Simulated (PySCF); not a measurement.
Ga2(mu-F)2(F)4 (F6Ga2), SMILES [F][Ga]([F])[F].[F][Ga]([F])[F] (of the two monomers; the molecule is their bridged dimer), neutral, multiplicity 1. Atoms are numbered in the order given.

```xyz
8

Ga     0.0000     0.0000     1.4740
Ga     0.0000     0.0000    -1.4740
F     -1.2246     0.0000     0.0000
F      0.0000     1.5481     2.2489
F      0.0000    -1.5481     2.2489
F      1.2246     0.0000     0.0000
F      0.0000     1.5481    -2.2489
F      0.0000    -1.5481    -2.2489
```
Charge 0, spin multiplicity 1.

Geometry: B3LYP-D3(BJ)/def2-SVP. The isomer is the one that the SMILES or the coordinates give; other isomers of the formula were not compared.

Calculation: PySCF with IEF-PCM-B3LYP/def2-SVP.

The values are the electrostatic part of the solvation free energy, E(continuum) − E(gas) at the gas-phase geometry, in a cavity of scaled van der Waals radii (PySCF's table); cavitation and dispersion terms are not included. A continuum can't describe solvent molecules that bind to the metal. In vacuum the orbital gap is 8.44 eV. The dipole moment in vacuum is 0.00 D.

Computed values in water (ε = 78.36), ethanol (ε = 24.85), acetonitrile (ε = 35.69):
```tsv
solvent	ε	ΔG(elec) (kcal/mol)	dipole (D)	gap (eV)
water	78.36	-10.0	0.00	8.67
ethanol	24.85	-9.5	0.00	8.66
acetonitrile	35.69	-9.7	0.00	8.67
```
